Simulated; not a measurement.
# Nudged elastic band run: CH6F2Si2

Input:

```yaml
crystal:
  periodic: [false, false, false]
  atoms:
    - { symbol: Si, position_ang: [-0.109434, -0.573045, -0.548401] }
    - { symbol: Si, position_ang: [1.1913, 1.375103, -0.420568] }
    - { symbol: C, position_ang: [-1.159486, -0.92631, 0.95669] }
    - { symbol: H, position_ang: [-1.833885, -0.079298, 1.172758] }
    - { symbol: F, position_ang: [-1.078976, -0.466387, -1.851344] }
    - { symbol: F, position_ang: [0.871141, -1.844781, -0.813188] }
    - { symbol: H, position_ang: [0.295682, 2.571741, -0.273278] }
    - { symbol: H, position_ang: [2.088398, 1.312593, 0.782469] }
    - { symbol: H, position_ang: [2.038602, 1.554194, -1.645279] }
    - { symbol: H, position_ang: [-1.777678, -1.82728, 0.79572] }
    - { symbol: H, position_ang: [-0.525564, -1.09653, 1.844521] }
basis:
  gaussian: { orbitals: "6-31G*" }
hamiltonian:
  xc: pbe
  dispersion: d4
neb:
  order_check: false
  images: 7
  f_tol: 0.05
  max_iterations: 60
  final_atoms:
    - { symbol: Si, position_ang: [-0.50274069, -1.16381601, -0.28588125] }
    - { symbol: Si, position_ang: [1.1665239, 1.77137819, -0.25701252] }
    - { symbol: C, position_ang: [-1.54322595, -1.78474976, 0.91114381] }
    - { symbol: H, position_ang: [0.46074684, 0.58961399, 0.41340997] }
    - { symbol: F, position_ang: [-0.98471435, -0.27442037, -1.54618875] }
    - { symbol: F, position_ang: [0.94686986, -1.76892895, -0.64832188] }
    - { symbol: H, position_ang: [0.12591315, 2.80185763, -0.55478878] }
    - { symbol: H, position_ang: [2.18343288, 2.29214196, 0.70939595] }
    - { symbol: H, position_ang: [1.82064087, 1.29686334, -1.51255635] }
    - { symbol: H, position_ang: [-2.52788379, -1.33867493, 1.06643552] }
    - { symbol: H, position_ang: [-1.14546273, -2.42126508, 1.70446429] }
  initial_path:
    images:
      - { positions_ang: [[-0.109434, -0.573045, -0.548401], [1.1913, 1.375103, -0.420568], [-1.159486, -0.92631, 0.95669], [-1.833885, -0.079298, 1.172758], [-1.078976, -0.466387, -1.851344], [0.871141, -1.844781, -0.813188], [0.295682, 2.571741, -0.273278], [2.088398, 1.312593, 0.782469], [2.038602, 1.554194, -1.645279], [-1.777678, -1.82728, 0.79572], [-0.525564, -1.09653, 1.844521]] }
      - { positions_ang: [[-0.09898094, -0.66836293, -0.63206731], [1.11890241, 1.36466224, -0.35468901], [-1.0796596, -0.88905431, 0.92701815], [-1.45496551, 0.06384584, 1.1313699], [-1.11488486, -0.60947315, -1.88900654], [0.80328071, -1.98201904, -0.89926572], [0.16923538, 2.49649543, -0.28772989], [1.94431033, 1.33872451, 0.88162759], [2.02414524, 1.61077978, -1.49737834], [-1.81237442, -1.55506806, 0.83098294], [-0.49890875, -1.17053031, 1.78923822]] }
      - { positions_ang: [[-0.08852787, -0.76368086, -0.71573363], [1.04650483, 1.35422147, -0.28881001], [-0.99983321, -0.85179861, 0.8973463], [-1.07604603, 0.20698968, 1.0899818], [-1.15079373, -0.7525593, -1.92666907], [0.73542041, -2.11925707, -0.98534344], [0.04278877, 2.42124986, -0.30218179], [1.80022267, 1.36485602, 0.98078618], [2.00968849, 1.66736557, -1.34947769], [-1.84707083, -1.28285612, 0.86624589], [-0.4722535, -1.24453063, 1.73395545]] }
      - { positions_ang: [[-0.07807481, -0.8589988, -0.79939994], [0.97410724, 1.34378071, -0.22293102], [-0.92000681, -0.81454292, 0.86767445], [-0.69712654, 0.35013353, 1.0485937], [-1.18670259, -0.89564545, -1.96433161], [0.66756012, -2.25649511, -1.07142115], [-0.08365785, 2.34600429, -0.31663368], [1.656135, 1.39098752, 1.07994477], [1.99523173, 1.72395135, -1.20157703], [-1.88176725, -1.01064418, 0.90150883], [-0.44559825, -1.31853094, 1.67867267]] }
      - { positions_ang: [[-0.06762175, -0.95431673, -0.88306625], [0.90170965, 1.33333994, -0.15705203], [-0.84018042, -0.77728722, 0.8380026], [-0.31820705, 0.49327737, 1.0072056], [-1.22261145, -1.0387316, -2.00199414], [0.59969983, -2.39373315, -1.15749887], [-0.21010446, 2.27075872, -0.33108557], [1.51204734, 1.41711903, 1.17910337], [1.98077498, 1.78053713, -1.05367638], [-1.91646367, -0.73843224, 0.93677178], [-0.418943, -1.39253126, 1.6233899]] }
      - { positions_ang: [[-0.17640148, -1.00669155, -0.73377], [0.96791322, 1.44284951, -0.18204215], [-1.0159418, -1.02915286, 0.85628791], [-0.12346858, 0.51736152, 0.85875669], [-1.16313718, -0.84765379, -1.8880428], [0.68649233, -2.2375321, -1.03020462], [-0.12610006, 2.40353345, -0.38701138], [1.67989372, 1.63587476, 1.06167651], [1.94074145, 1.65961868, -1.16839637], [-2.0693187, -0.88849292, 0.96918771], [-0.60057293, -1.64971471, 1.64365849]] }
      - { positions_ang: [[-0.28518122, -1.05906637, -0.58447375], [1.03411678, 1.55235907, -0.20703228], [-1.19170318, -1.28101849, 0.87457321], [0.07126989, 0.54144568, 0.71030779], [-1.1036629, -0.65657598, -1.77409145], [0.77328484, -2.08133105, -0.90291037], [-0.04209565, 2.53630817, -0.44293718], [1.84774011, 1.85463049, 0.94424966], [1.90070792, 1.53870023, -1.28311636], [-2.22217373, -1.03855359, 1.00160365], [-0.78220287, -1.90689817, 1.66392709]] }
      - { positions_ang: [[-0.39396095, -1.11144119, -0.4351775], [1.10032034, 1.66186863, -0.2320224], [-1.36746456, -1.53288413, 0.89285851], [0.26600836, 0.56552983, 0.56185888], [-1.04418862, -0.46549817, -1.6601401], [0.86007735, -1.92513, -0.77561613], [0.04190875, 2.6690829, -0.49886298], [2.01558649, 2.07338623, 0.82682281], [1.8606744, 1.41778179, -1.39783636], [-2.37502876, -1.18861426, 1.03401959], [-0.9638328, -2.16408162, 1.68419569]] }
      - { positions_ang: [[-0.50274069, -1.16381601, -0.28588125], [1.1665239, 1.77137819, -0.25701252], [-1.54322595, -1.78474976, 0.91114381], [0.46074684, 0.58961399, 0.41340997], [-0.98471435, -0.27442037, -1.54618875], [0.94686986, -1.76892895, -0.64832188], [0.12591315, 2.80185763, -0.55478878], [2.18343288, 2.29214196, 0.70939595], [1.82064087, 1.29686334, -1.51255635], [-2.52788379, -1.33867493, 1.06643552], [-1.14546273, -2.42126508, 1.70446429]] }
```

Command:

```bash
$ dft run input.yaml --threads 2 --pin off --max-ram 3072MiB --backend cpu --events-out ev --progress --plain --runs-dir out
```

Output, in part (warnings, iteration lines, the closing report on the highest movable image, with atoms numbered from 0):

```
NEB end point (image 0): max|allowed force component| = 2.415e-2 eV/Å (the criterion of neb.relax_end_points is 1.000e-2)
NEB end point (image 8): max|allowed force component| = 2.472e-2 eV/Å (the criterion of neb.relax_end_points is 1.000e-2)
NEB iter   1: max|band force component| = 7.020e0 eV/Å  barrier→ = 5.3148 eV  barrier← = 2.3828 eV  Δτ_max = 0.2000 Å  (266 SCF iters)
NEB iter   2: max|band force component| = 3.503e0 eV/Å  barrier→ = 4.1604 eV  barrier← = 1.2284 eV  Δτ_max = 0.2000 Å  (228 SCF iters)
NEB iter   3: max|band force component| = 1.426e0 eV/Å  barrier→ = 3.7119 eV  barrier← = 0.7799 eV  Δτ_max = 0.2000 Å  (216 SCF iters)
NEB iter   4: max|band force component| = 8.011e-1 eV/Å  barrier→ = 3.5314 eV  barrier← = 0.5995 eV  Δτ_max = 0.2000 Å  (208 SCF iters)
NEB iter   5: max|band force component| = 9.848e-1 eV/Å  barrier→ = 3.3741 eV  barrier← = 0.4421 eV  CI = image 6  Δτ_max = 0.1923 Å  (201 SCF iters)
NEB iter   6: max|band force component| = 7.617e-1 eV/Å  barrier→ = 3.6988 eV  barrier← = 0.7668 eV  CI = image 6  Δτ_max = 0.1944 Å  (205 SCF iters)
NEB iter   7: max|band force component| = 1.548e0 eV/Å  barrier→ = 3.8423 eV  barrier← = 0.9103 eV  CI = image 6  Δτ_max = 0.0944 Å  (205 SCF iters)
NEB iter   8: max|band force component| = 4.032e-1 eV/Å  barrier→ = 3.7095 eV  barrier← = 0.7775 eV  CI = image 6  Δτ_max = 0.1018 Å  (191 SCF iters)
NEB iter   9: max|band force component| = 4.251e-1 eV/Å  barrier→ = 3.7165 eV  barrier← = 0.7846 eV  CI = image 6  Δτ_max = 0.0504 Å  (196 SCF iters)
NEB iter  10: max|band force component| = 1.540e-1 eV/Å  barrier→ = 3.7087 eV  barrier← = 0.7768 eV  CI = image 6  Δτ_max = 0.0465 Å  (191 SCF iters)
NEB iter  11: max|band force component| = 1.192e-1 eV/Å  barrier→ = 3.7052 eV  barrier← = 0.7733 eV  CI = image 6  Δτ_max = 0.0952 Å  (193 SCF iters)
NEB iter  12: max|band force component| = 1.661e-1 eV/Å  barrier→ = 3.7038 eV  barrier← = 0.7718 eV  CI = image 6  Δτ_max = 0.0476 Å  (197 SCF iters)
NEB iter  13: max|band force component| = 1.423e-1 eV/Å  barrier→ = 3.7010 eV  barrier← = 0.7691 eV  CI = image 6  Δτ_max = 0.0236 Å  (199 SCF iters)
NEB iter  14: max|band force component| = 1.268e-1 eV/Å  barrier→ = 3.7004 eV  barrier← = 0.7684 eV  CI = image 6  Δτ_max = 0.0229 Å  (200 SCF iters)
NEB iter  15: max|band force component| = 6.241e-2 eV/Å  barrier→ = 3.6998 eV  barrier← = 0.7679 eV  CI = image 6  Δτ_max = 0.0121 Å  (195 SCF iters)
NEB iter  16: max|band force component| = 3.996e-2 eV/Å  barrier→ = 3.6997 eV  barrier← = 0.7677 eV  CI = image 6  Δτ_max = 0.0000 Å  (366 SCF iters)
Total energy: -22307.75978696 eV, -819.7950514282 hartree
Atom 0 at    -0.260030    -0.893057    -0.418954 Å, force    -0.003480    -0.035787    -0.003162 eV/Å
Atom 1 at     0.963531     1.442729    -0.303820 Å, force     0.006683     0.010831     0.000009 eV/Å
Atom 2 at    -1.266829    -1.369440     0.913635 Å, force    -0.009359     0.009592    -0.011871 eV/Å
Atom 3 at    -0.171660     0.306176     0.642025 Å, force    -0.006445     0.014904     0.015959 eV/Å
Atom 4 at    -0.921249    -0.422107    -1.815603 Å, force    -0.010583     0.005544     0.005070 eV/Å
Atom 5 at     1.175721    -1.600187    -0.634036 Å, force     0.010638    -0.000890     0.000437 eV/Å
Atom 6 at     0.022838     2.608387    -0.297544 Å, force     0.000238    -0.001870    -0.000200 eV/Å
Atom 7 at     1.955635     1.563978     0.811976 Å, force     0.000867    -0.001845    -0.000395 eV/Å
Atom 8 at     1.691951     1.391409    -1.616165 Å, force     0.000654    -0.000132    -0.002240 eV/Å
Atom 9 at    -2.324472    -1.092652     0.959124 Å, force     0.008715    -0.003485    -0.002234 eV/Å
Atom 10 at    -0.865335    -1.935235     1.759463 Å, force     0.002072     0.003138    -0.001373 eV/Å
Dipole moment:    -0.009746     0.191353     0.206979 e Å
```

It converged. Neighbouring images differ by up to 1.9 eV, so the band resolves the path poorly. A vibrational analysis at the climbing image gives one clearly imaginary mode, 823i cm⁻¹: a first-order saddle point. The orbitals stay closed-shell, which can raise the energy where a bond breaks towards radicals; this wasn't checked here.

Final band (atoms are numbered from 1 in the order of the input):

```tsv
image	path coordinate (Å)	energy (eV)	Si1–Si2 (Å)	C3–H4 (Å)	Si2–H4 (Å)
0	0.00	0.00	2.35	1.10	3.72
1	0.60	0.02	2.35	1.10	3.57
2	1.19	0.05	2.35	1.10	3.47
3	1.79	0.06	2.34	1.10	3.37
4	2.38	0.44	2.35	1.11	2.83
5	2.98	2.30	2.43	1.41	2.32
6	3.58	3.70	2.64	2.02	1.86
7	4.47	2.99	3.17	2.74	1.55
8	5.35	2.93	3.38	3.15	1.53
```

The run took 2.8 min on 2 threads of Intel(R) Xeon(R) CPU @ 2.80GHz (Skylake/Cascade Lake) (shared host), peak memory 0.16 GiB.
